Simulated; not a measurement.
One start relaxed at several levels (unnamed code in def2-TZVP; the program runs unrestricted): VC, multiplicity 2.

```xyz
2

V      0.0127    -0.0060    -1.1017
C     -0.0127     0.0060     1.1017
```
Charge 0, spin multiplicity 2.

Bonds are judged by distance (1.2 times the sum of covalent radii, 1.32 for bridging hydrogen, 1.5 where pieces are held stiffly; atoms across a flat four-ring of two O, N, S or halogen bridges, and doubly bridged s-block atoms, are not joined).

The multiplicity alone is fixed; the levels may sit in different spatial states. CCSD(T) was run as well and is left out as doubtful (T1 = 0.259).

| level | first stationary point | lowering from it (kcal/mol) | final structure | point group | C–V bonds (Å) | lowest mode (cm⁻¹) | rough cost (core-s, shared machine) |
|---|---|---|---|---|---|---|---|
| PBE | minimum | 0.0 | same bonds | C∞v | 1.593 | 998 | 100 |
| r2SCAN | minimum | 0.0 | same bonds | C∞v | 1.586 | 998 | 200 |
| B3LYP (VWN5) | minimum | 0.0 | same bonds | C∞v | 1.582 | 938 | 100 |
| PBE0 | minimum | 0.0 | same bonds | C∞v | 1.572 | 920 | 100 |

No other multiplicity that converged ends lower.
PBE: <S²> is 1.10 against 0.75 for a pure state, so the energy is that of a mixture of spin states.
r2SCAN, PBE0: <S²> is 1.21 against 0.75 for a pure state, so the energy is that of a mixture of spin states.
B3LYP (VWN5): <S²> is 1.20 against 0.75 for a pure state, so the energy is that of a mixture of spin states.
